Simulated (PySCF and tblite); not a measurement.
Results of a calculation; reference values are marked as such.
5 regioisomers of C6H2BrF3O2:

```json
{"isomer": "A", "SMILES": "[O:1]=[c:2]1[o:3][cH:4][c:5]([C:6]([F:7])([F:8])[F:9])[cH:10][c:11]1[Br:12]"}
{"isomer": "B", "SMILES": "[O:1]=[c:2]1[cH:3][cH:4][c:5]([Br:6])[c:7]([C:8]([F:9])([F:10])[F:11])[o:12]1"}
{"isomer": "C", "SMILES": "[O:1]=[c:2]1[cH:3][c:4]([C:5]([F:6])([F:7])[F:8])[c:9]([Br:10])[cH:11][o:12]1"}
{"isomer": "D", "SMILES": "[O:1]=[c:2]1[o:3][c:4]([Br:5])[cH:6][cH:7][c:8]1[C:9]([F:10])([F:11])[F:12]"}
{"isomer": "E", "SMILES": "[O:1]=[c:2]1[cH:3][c:4]([Br:5])[c:6]([C:7]([F:8])([F:9])[F:10])[cH:11][o:12]1"}
```

Each isomer is a Boltzmann average at 298.15 K over at most 4 conformers: GFN2-xTB geometries, energies PBE0/6-31G* (D3(BJ) added where defined), GIAO shieldings PBE0/6-31G*, GFN2-xTB thermal terms. Programs: PySCF with density fitting and tblite.

(1) What shifts does each isomer give (ppm)?

Spin–orbit effects of the heavy atoms on shieldings are missing. At a carbon that bears Br the missing effect is some 10 ppm, beside I tens of ppm. Unscaled ¹⁹F shifts at such levels can be off by tens of ppm; differences between conformers or isomers are more reliable. Shifts are unscaled: against experiment ¹³C can be off by 15 ppm or more and ¹H by 0.8 ppm.

## Answers

(1) 
A: ¹H (against TMS): 7.86 (H4, 1H), 7.57 (H10, 1H). ¹³C (against TMS): 147.3 (C2), 146.6 (C4), 136.2 (C10), 127.9 (C11), 124.0 (C6), 110.5 (C5). ¹⁹F (against CFCl3): -82.5 (F7/F8/F9).

B: ¹H (against TMS): 7.17 (H4, 1H), 6.22 (H3, 1H). ¹³C (against TMS): 149.4 (C7), 146.8 (C2), 141.8 (C4), 120.6 (C8), 115.9 (C5), 115.1 (C3). ¹⁹F (against CFCl3): -83.1 (F9/F10/F11).

C: ¹H (against TMS): 7.66 (H11, 1H), 6.45 (H3, 1H). ¹³C (against TMS): 150.6 (C11), 148.1 (C2), 141.8 (C4), 122.7 (C5), 112.7 (C3), 110.4 (C9). ¹⁹F (against CFCl3): -84.6 (F6/F7/F8).

D: ¹H (against TMS): 7.38 (H7, 1H), 6.04 (H6, 1H). ¹³C (against TMS): 159.1 (C4), 146.0 (C2), 136.4 (C7), 123.6 (C9), 114.7 (C8), 104.7 (C6). ¹⁹F (against CFCl3): -83.4 (F10/F11/F12).

E: ¹H (against TMS): 7.94 (H11, 1H), 6.35 (H3, 1H). ¹³C (against TMS): 150.3 (C4), 148.5 (C11), 146.4 (C2), 123.6 (C7), 116.7 (C3), 111.0 (C6). ¹⁹F (against CFCl3): -82.6 (F8/F9/F10).

Timing: the run behind this (14 atoms in its input) needed 6.8 min on one thread of AMD EPYC, with a peak memory of 1.1 GiB. The host was shared with other jobs, which can slow a run.
